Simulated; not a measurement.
Values are calculated unless marked as measured or tabulated.
Species: At36+. Configuration: [Kr] 4d10 4f3 (the NIST ground configuration). Code: a radial shooting solver on a logarithmic mesh with Libxc functionals. Model: scalar-relativistic Kohn-Sham, PBEsol, spin-polarised, spherical densities, finite nucleus; open shells are filled with parallel spins first (spin-orbit coupling, left out, can overturn this in heavy ions); Fermi nuclear charge, rms radius 5.5391 fm.

Unscreened Slater integrals over Kohn-Sham orbitals (cm^-1). They are taken over the spin-up orbitals. Empty in this configuration: 5s.

F0(4f,4f): 573870
F2(4f,4f): 305820
F4(4f,4f): 200060
F6(4f,4f): 146540
F0(4f,4d): 549450
F2(4f,4d): 274780
F4(4f,4d): 178730
G1(4f,4d): 285390
G3(4f,4d): 196020
G5(4f,4d): 143780
F0(4f,4p): 552140
F2(4f,4p): 279900
G2(4f,4p): 224890
G4(4f,4p): 164430
F0(4f,4s): 567310
G3(4f,4s): 202500
F0(4f,5s): 376990
G3(4f,5s): 40195
F0(4d,4d): 536740
F2(4d,4d): 273970
F4(4d,4d): 186210
F0(4d,4p): 538570
F2(4d,4p): 276550
G1(4d,4p): 345540
G3(4d,4p): 220660
F0(4d,4s): 551280
G2(4d,4s): 275640
F0(4d,5s): 372780
G2(4d,5s): 43395
F0(4p,4p): 541750
F2(4p,4p): 282680
F0(4p,4s): 554380
G1(4p,4s): 373630
F0(4p,5s): 373560
G1(4p,5s): 37884
F0(4s,4s): 568460
F0(4s,5s): 377320
G0(4s,5s): 27618
F0(5s,5s): 313970

Derived for the open shells (J is the average intra-shell exchange parameter used in DFT+U). 4f: F4/F2 = 0.654, F6/F2 = 0.479, J = (286 F2 + 195 F4 + 250 F6)/6435 = 25350 cm^-1.

The run behind this took 0.28 s of wall time on one thread (processor not recorded).
